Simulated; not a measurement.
CH3Si (SMILES C=[SiH]), doublet (typed; the unrestricted solution is spin-contaminated), at a GFN2-xTB geometry.

The program was given this input:
Input:
```yaml
crystal:
  periodic: [false, false, false]
  atoms:
    - {symbol: C, position_ang: [-1.04543292, 0.37757985, 0.25929890]}
    - {symbol: Si, position_ang: [0.55139882, -0.27850553, -0.14254284]}
    - {symbol: H, position_ang: [-1.91624580, -0.26241715, 0.25632445]}
    - {symbol: H, position_ang: [-1.27689446, 1.39328815, -0.03892833]}
    - {symbol: H, position_ang: [1.74615437, 0.50272732, 0.22241033]}
basis:
  gaussian:
    orbitals: cc-pVDZ
hamiltonian:
  xc: {name: BHLYP}
magnetization: {spin_polarized: true, initial_magnetization: 1}
```

Q: Give the number of basis functions at the level BHLYP/cc-pVDZ.

A: 47

Q: Give the total energy at the level BHLYP/cc-pVDZ.

A: -329.2552 Eh

Q: Predict the <S^2> from BHLYP/cc-pVDZ.

A: 0.866
